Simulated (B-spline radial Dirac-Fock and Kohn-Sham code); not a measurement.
**Core and valence levels of Mt¹⁰⁴⁺**

System: the Mt¹⁰⁴⁺ ion in the configuration [He] 2s2 2p1 (predicted ground configuration); nuclear rms radius 6.0196 fm (A = 277).

Calculated with a radial atomic solver, using ΔSCF Dirac-Fock with Breit, self-energy and vacuum polarisation, finite nucleus, configuration average. No correlation. Energies are counted from the vacuum level.

All terms are in eV, carry their sign (relaxation lowers the binding energy) and add up to the binding energy; ⟨r⟩ is the mean radius of the orbital in the initial state.

```
subshell  −ε (Koopmans)  relaxation    Breit      QED  binding energy  ⟨r⟩ (bohr)
       K       194936.6      -13.90  -697.47  -484.15        193741.1       0.010
      L1        49928.2       -1.17   -89.16   -96.70         49741.2       0.041
    L2,3        42895.7       -1.00   -74.27   -18.38         42802.1       0.044
```

For the deepest level, K (1s), the Breit terms make up -0.360 % of the binding energy, QED -0.250 % and orbital relaxation -0.007 %.

Going to the tabulated ground configuration of the next ion removes an electron from L2,3 (2p), computed at 42802.1 eV. NIST lists 49400 ± 600 eV as the ionisation energy of this species (theoretical), +6597.94 eV from the computed value. Where a p, d or f shell is open in either ion the computed value averages over both j values and all terms, while the table refers to the lowest levels; that difference holds spin-orbit splitting (largest in heavy or highly charged ions), term energies where several electrons share open shells, and correlation, and it can reach 10 % or more.
